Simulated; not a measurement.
Gas-phase electronic energies from the program, PBE0-D4/def2-TZVP geometries. CCSD(T)/CBS adds triple-zeta CCSD(T) − MP2 to the extrapolated MP2 energy (def2 sets, frozen cores). Functionals use def2-TZVPP. B3LYP here is the variant with VWN-RPA as its local correlation; programs differ in this. HSE06 is defined as in plane-wave codes. def2 core potentials past Kr. For Se, Te outer-core shells are correlated without core-valence functions, which leaves a few kJ/mol of doubt a bond. Scalar relativity is left out up to krypton. Each species was taken in one conformer, which may not be the lowest.

`[CH3][AlH][TeH]` + `P[SiH2][SeH]` → `[CH3][AlH][SiH2][SeH]` + `P[TeH]`  (redistribution)

| level | ΔE (kcal/mol) | difference from CCSD(T)/CBS |
| --- | --- | --- |
| CAM-B3LYP-D4 | 26.5 | -0.8 |
| PBE-QIDH | 28.1 | 0.8 |
| r2SCAN | 27.2 | -0.1 |
| B3LYP | 24.9 | -2.4 |
| r2SCANh | 27.5 | 0.2 |
| HSE06 | 25.8 | -1.5 |
| CCSD(T)/def2-SVP | 28.1 | 0.8 |
| CCSD(T)/def2-TZVPP | 27.3 | 0.0 |
| SCS-MP2/def2-QZVPP | 28.0 | 0.7 |
| HF/CBS(def2) | 27.2 | -0.1 |
| CCSD(T)/CBS | 27.3 | 0 |

Q: What do rigid-rotor, harmonic-oscillator terms from PBE0-D4/def2-TZVP frequencies (298.15 K, 1 bar) make of the CCSD(T)/CBS value? (Estimate.)

A: The calculation gave: ΔZPE = -0.5 kcal/mol, ΔH = +27.1 kcal/mol, ΔS = 23 J/(mol·K), ΔG = +25.5 kcal/mol. Modes under 50 cm⁻¹ make the entropy rough.

Largest T1 diagnostic among the species: 0.011.

At CCSD(T), def2-SVP lies +0.8 kcal/mol from the extrapolated value and def2-TZVPP +0.0 kcal/mol. From BLYP to BHLYP (50 % exact exchange), in def2-TZVPP and without D4, ΔE moves by +2.9 kcal/mol.

CCSD(T)/CBS has its own doubt, a few kJ/mol and more with outer-core shells, so smaller differences from it don't rank the levels.

Wall-clock times of runs on species here (5 to 11 atoms): PBE0-D4/def2-TZVPP single point (4 runs), 1.4 to 4.5 s each; CCSD(T)/def2-SVP single point (4 runs), 0.9 to 6 s each; PBE0-D4/def2-TZVP relaxation (4 runs), 9 s to 3.3 min each; PBE0-D4/def2-TZVP vibrational analysis (4 runs), 35 s to 2.6 min each. They ran on 2 to 4 threads of Arm Neoverse V1 or Arm Neoverse V2 (where recorded). Some hosts were shared, so the times are rough. The program was a development build.
